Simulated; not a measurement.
Q: All-electron atom: Sg3+ in [Hg] 5f14 6p5.5 6d3.5 (fractional occupations, a model configuration). Method: scalar-relativistic Kohn-Sham, exchange-only B88, spin-polarised, spherical densities, finite nucleus; open shells are filled with parallel spins first (spin-orbit coupling, left out, can overturn this in heavy ions); Fermi nuclear charge, rms radius 5.97 fm (estimated from 0.836 A^(1/3) + 0.57 fm); computed with a radial shooting solver on a logarithmic mesh with Libxc functionals. Some entries of the table are withheld. Estimate them.

orbital  occ.  eigenvalue (hartree)  r(max) (bohr)  <r^2> (bohr^2)
1s up       1             -6090.880       0.006076       0.0001702
1s down     1             -6090.879       0.006076       0.0001702
2s up       1             -1208.162        0.03813        0.002492
2s down     1             -1208.158        0.03813        0.002492
2p up       3             -942.0117        0.03432        0.002455
2p down     3             -942.0078        0.03432        0.002455
3s up       1             -319.2354         0.1094         0.01609
3s down     1             -319.2341         0.1094         0.01609
3p up       3             -247.5678         0.1161         0.01853
3p down     3             -247.5664         0.1161         0.01853
3d up       5             -198.7554        0.09576         0.01569
3d down     5             -198.7528        0.09576         0.01569
4s up       1             -88.79579         0.2424         0.07228
4s down     1             -88.79230         0.2424         0.07228
4p up       3             -65.54172         0.2667         0.08873
4p down     3             -65.53841         0.2667         0.08873
4d up       5             -46.94215         0.2692         0.09569
4d down     5             -46.93831         0.2692         0.09569
4f up       7             -28.88096         0.2282         0.08819
4f down     7             -28.87743         0.2282         0.08819
5s up       1             -22.30677         0.4874          0.2860
5s down     1             -22.29850         0.4874          0.2860
5p up       3             -14.70344         0.5515          0.3766
5p down     3             -14.69639         0.5516          0.3766
5d up       5              -8.13289         0.6103          0.4966
5d down     5              -8.12494         0.6103          0.4956
6s up       1              -4.37223         0.9986           1.304
6s down     1              -4.32168         0.9951           1.285
6p up       3              -2.52677            (1)           2.074
6p down   2.5              -2.43547            (2)           2.026
5f up       7              -2.12689         0.7035          0.8828
5f down     7              -2.10160         0.7024          0.8598
6d up     3.5              -1.10440          1.660           4.398
6d down     0              -0.97701          1.636           4.472

A: 
(1) 6p up r(max) (bohr): 1.218
(2) 6p down r(max) (bohr): 1.208

Time and hardware: the run behind this needed 0.38 s (wall time) on one thread (processor not recorded).
